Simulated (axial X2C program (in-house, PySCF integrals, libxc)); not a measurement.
# Photoelectron levels of FlS by EOM-IP-CCSD

Calculated with an in-house all-electron X2C program for linear molecules (integrals from PySCF): two-component X2C with atomic mean-field Coulomb and Gaunt terms, Gaussian nuclei, basis Fl dyall-cv3z, S dyall-av3z with contracted cores.

R = 2.322 Å (0.960 times 2.419 Å, the PBE0 minimum at charge 0 for the lowest determinant).

Vertical ionisation energies of FlS to the states of FlS⁺:

```json
{"Ω of FlS⁺": "3/2", "vertical IE (eV)": "8.975", "above lowest (cm⁻¹)": "0", "ionised spinor": "89% S pπ", "one-hole weight": "0.92"}
{"Ω of FlS⁺": "1/2", "vertical IE (eV)": "8.978", "above lowest (cm⁻¹)": "21", "ionised spinor": "69% S pπ, 16% S pσ", "one-hole weight": "0.92"}
{"Ω of FlS⁺": "1/2", "vertical IE (eV)": "10.742", "above lowest (cm⁻¹)": "14247", "ionised spinor": "36% Fl pπ, 25% Fl pσ, 23% S pσ", "one-hole weight": "0.95"}
```

This point took 21 s on 1 thread of Arm Neoverse V2, with other jobs on the host.

Reference electrons by ω block (each with its −ω partner): 1/2: 36, 3/2: 19, 5/2: 8, 7/2: 2. 20 electrons of FlS correlated (inner shells frozen), 88 natural virtual spinors (a truncated set); levels can be off by some tenths of an eV. Roots sought by Ω: (1/2: 4, 3/2: 3, 5/2: 1); the list ends where they run out and leaves out roots under 60 % one-particle weight. The solver can skip a root, and states that need a further excitation, which the method places far too high, are missing though they may lie low or lowest. T1 of the reference 0.022 (Lee–Taylor). Number of frozen shells: Fl 6 s, 5 p, 3 d, 2 f; S 2 s, 1 p.
